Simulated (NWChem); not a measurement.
System: Ga2Cl6; SMILES of its parts [Cl][Ga]([Cl])[Cl].[Cl][Ga]([Cl])[Cl]

NWChem input:

```
start job
memory heap 200 mb stack 900 mb global 1100 mb
geometry units angstroms noautosym nocenter noautoz
  Ga     0.000000     1.653165     0.000000
  Ga     0.000000    -1.653165     0.000000
  Cl     0.000000     0.000000     1.679099
  Cl     1.890346     2.659734     0.000000
  Cl    -1.890346     2.659734     0.000000
  Cl     0.000000     0.000000    -1.679099
  Cl     1.890346    -2.659734     0.000000
  Cl    -1.890346    -2.659734     0.000000
end
basis spherical
  * library cc-pvtz
end
dft
  xc b3lyp
  iterations 150
  semidirect filesize 400000000
end
property
  efieldgrad
end
task dft property
```

All runs use the structure optimised with PBE-D3(BJ)/def2-SVP. No frequency run checked for a minimum.

Vzz is the largest principal value of the second derivative of the potential at the nucleus (NWChem prints the opposite sign); η is the asymmetry. Non-relativistic.

Atoms are numbered as in the input.

Question: Give the results of this calculation. (B3LYP/cc-pVTZ.) Quantities: Vzz Ga2 (a.u.); η Ga2; Vzz Cl6 (a.u.); η Cl6; Vzz Cl8 (a.u.); η Cl8.

Answer: 
```
Quantity        Result
--------------  ------
Vzz Ga2 (a.u.)  -1.073
η Ga2             0.70
Vzz Cl6 (a.u.)  -1.565
η Cl6             0.34
Vzz Cl8 (a.u.)   2.182
η Cl8             0.07
```
